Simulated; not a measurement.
Consider the redistribution: `F[SiH](Cl)[NH][GeH3]` + `CC[SiH2][SiH3]` → `F[SiH](Cl)[SiH2][SiH3]` + `CC[NH][GeH3]`.

Gas-phase electronic energies from the program, PBE0-D4/def2-TZVP geometries. CBS: MP2 limit from def2 TZ/QZ plus the TZ coupled-cluster correction, frozen cores. DFT in def2-TZVPP. For Ge outer-core shells are correlated without core-valence functions, which leaves a few kJ/mol of doubt a bond. Scalar relativity is left out up to krypton. One conformer a species, not always the lowest.

```json
{"level": "PBE-D4", "ΔE (kcal/mol)": "30.5"}
{"level": "r2SCAN-D4", "ΔE (kcal/mol)": "34.6"}
{"level": "ωB97X-V", "ΔE (kcal/mol)": "34.6"}
{"level": "r2SCAN", "ΔE (kcal/mol)": "34.5"}
{"level": "PBE0", "ΔE (kcal/mol)": "32.3"}
{"level": "HF/def2-TZVPP", "ΔE (kcal/mol)": "37.5"}
{"level": "SCS-MP2/def2-QZVPP", "ΔE (kcal/mol)": "37.6"}
{"level": "MP2/CBS(def2)", "ΔE (kcal/mol)": "38.2"}
```

**Question.** What does CCSD(T)/CBS give? (An estimate is asked.)

**Answer.** The program gave: +35.9 kcal/mol. The listed levels differ from it by -5.4, -1.3, -1.3, -1.4, -3.6, 1.6, 1.7, 2.3 kcal/mol.

Largest T1 diagnostic among the species: 0.012.

From PBE to PBE0 (25 % exact exchange), in def2-TZVPP and without D4, ΔE moves by +2.3 kcal/mol. The D4 term adds +0.8 kcal/mol with B3LYP and +0.4 kcal/mol with PBE0; it sums over pairs of atoms, weighted by their polarisabilities, and B3LYP, whose exchange is more repulsive, gets the larger term.

B3LYP here is the variant with VWN-RPA as its local correlation; programs differ in this.

CCSD(T)/CBS has its own doubt, a few kJ/mol and more with outer-core shells, so smaller differences from it don't rank the levels.

Wall-clock times of runs on species here (10 to 14 atoms): PBE-D4/def2-TZVPP single point (4 runs), 2.6 to 5.5 s each on 2 to 4 threads; CCSD(T)/def2-TZVPP single point (4 runs), 6 s to 6.2 min each on 2 to 4 threads, plus one NVIDIA H100 GPU for one of the runs. They ran on various AMD EPYC and Arm Neoverse processors. The hosts and some GPUs were shared with other jobs. The program was a development build.
